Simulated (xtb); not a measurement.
Intended: H4P (SMILES [PH4+]), charge +1, singlet, geometry from GFN2-xTB, atoms displaced at random by about 0.06 Å a coordinate, GFN2-xTB run with xtb.

The xtb input:
```
$ xtb mol.xyz --gfn 2 --chrg 1 --uhf 0 --ohess --iterations 3 --json

# file mol.xyz
5

P      0.12572818    -0.03222154     0.01693742
H      0.02848432     1.25372332    -0.45715153
H      1.05592971    -0.73144374    -0.36650704
H     -1.14361452    -0.69410894    -0.51905907
H      0.00432479     0.09736031     1.47621177
```

What the program printed (banner, timings and long lists left out):

```
          :  accuracy                    1.0000000          :
          :  -> integral cutoff          0.2500000E+02      :
          :  -> integral neglect         0.1000000E-07      :
          :  -> SCF convergence          0.1000000E-05 Eh   :
          :  -> wf. convergence          0.1000000E-03 e    :
          :  Broyden damping             0.4000000          :
          :  net charge                          1          :
          :  unpaired electrons                  0          :
          ...................................................

 iter      E             dE          RMSdq      gap      omega  full diag
   1     -4.1026805 -0.410268E+01  0.412E+00    7.34       0.0  T
   2     -4.1062196 -0.353908E-02  0.206E+00    7.15       1.0  T
   3     -4.1070057 -0.786047E-03  0.447E-01    7.04       1.0  T

   *** convergence criteria cannot be satisfied within 3 iterations ***

         #    Occupation            Energy/Eh            Energy/eV
      -------------------------------------------------------------
         1        2.0000           -0.9292216             -25.2854
         2        2.0000           -0.7440958             -20.2479
         3        2.0000           -0.7184404             -19.5498
         4        2.0000           -0.7074608             -19.2510 (HOMO)
         5                         -0.4487486             -12.2111 (LUMO)
         6                         -0.4353883             -11.8475
         7                         -0.3738233             -10.1722
         8                         -0.2760239              -7.5110
ERROR STOP

Error termination. Backtrace:
         9                         -0.2669489              -7.2641
       ...                                ...                  ...
        13                          1.0330760              28.1114
      -------------------------------------------------------------
                  HL-Gap            0.2587122 Eh            7.0399 eV
             Fermi-level           -0.5781047 Eh          -15.7310 eV

########################################################################
[ERROR] Program stopped due to fatal error
-3- Single point calculation terminated
-2- xtb_calculator_singlepoint: Electronic structure method terminated
-1- scf: Self consistent charge iterator did not converge
########################################################################

abnormal termination of xtb
```

Question: Find the mistake and give the fix.

Answer: --iterations 3 is too few SCF cycles. The run doesn't converge: `-1- scf: Self consistent charge iterator did not converge`. Mend: leave the default.
```diff
-$ xtb mol.xyz --gfn 2 --chrg 1 --uhf 0 --ohess --iterations 3 --json
+$ xtb mol.xyz --gfn 2 --chrg 1 --uhf 0 --ohess --json
```
The mended run converges to -4.07821 Eh.
